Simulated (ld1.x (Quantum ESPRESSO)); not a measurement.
# Pseudopotential generation for actinium: ultrasoft, PBEsol, fully relativistic.

* Element: Ac
* Generator: ld1.x (Quantum ESPRESSO) 7.5
* Type: ultrasoft
* Functional: PBEsol
* Relativity: fully relativistic
* Frozen core: [Xe] 4f14 5d10
* Valence charge: 11
* Reference configuration: 5f0 6s2 6p6 6d1 7s1.75 7p0 (charge +0.25)
* Partial waves: 6s (bound): rcut 2.05, rcutus 2.75 bohr; 7s (bound): rcut 2.05, rcutus 2.75 bohr; 6p (bound): rcut 2.55, rcutus 2.65 bohr; 7p (bound, empty): rcut 2.55, rcutus 2.65 bohr; 6d (bound): rcut 3.25, rcutus 4.50 bohr; 6d channel at 0.55 Ry: rcut 3.25, rcutus 4.50 bohr; 5f (bound, empty): rcut 1.85, rcutus 2.10 bohr; 5f channel at 0.2 Ry: rcut 1.85, rcutus 2.10 bohr
* Local potential: all-electron potential smoothed inside 1.60 bohr (lloc = -1)
* Core correction: a·sin(br)/r model core inside 2.15 bohr
* Augmentation charge: built from norm-conserving waves at rcut, not smoothed further

Open shells are filled in proportion to 2j + 1 (rel_dist='average').

All-electron outer shells of the reference configuration (PBEsol, scalar-relativistic, ld1.x):

```json
{"shell": "5p", "level (eV)": "-176.42", "outermost node (bohr)": "0.43", "outermost maximum (bohr)": "0.75"}
{"shell": "5d", "level (eV)": "-81.45", "outermost node (bohr)": "0.45", "outermost maximum (bohr)": "0.86"}
{"shell": "6s", "level (eV)": "-42.00", "outermost node (bohr)": "0.83", "outermost maximum (bohr)": "1.45"}
{"shell": "6p", "level (eV)": "-21.49", "outermost node (bohr)": "0.95", "outermost maximum (bohr)": "1.75"}
{"shell": "7s", "level (eV)": "-5.11", "outermost node (bohr)": "1.90", "outermost maximum (bohr)": "3.71"}
{"shell": "6d", "level (eV)": "-3.50", "outermost node (bohr)": "1.17", "outermost maximum (bohr)": "2.65"}
{"shell": "7p", "level (eV)": "-2.10", "outermost node (bohr)": "2.39", "outermost maximum (bohr)": "5.01"}
{"shell": "5f", "level (eV)": "-1.31", "outermost node (bohr)": "0.47", "outermost maximum (bohr)": "1.27"}
```

What the tests gave:

```
Configuration tests                       : test run stopped at test 1 of 7 (negative rho)
Lowest eigenvalue of the overlap operator : -2.10 (d5/2 channel); it is negative, so in a basis up to 400 Ry S is not positive definite and the file is unfit for use
```

The ghost test of this file was not conclusive. Its overlap operator is not positive definite in a basis up to 400 Ry (lowest eigenvalue s -0.08, p1/2 -0.28, p3/2 -0.33, d5/2 -2.10), so the file is unfit for use: the generalised eigenproblem breaks down once the basis is large enough, and its test numbers describe a broken file. The potential misses its own reference levels by up to 1.9 eV, so it is not fit for use.

Generation and tests took about 4.3 s on one core of a shared server CPU.
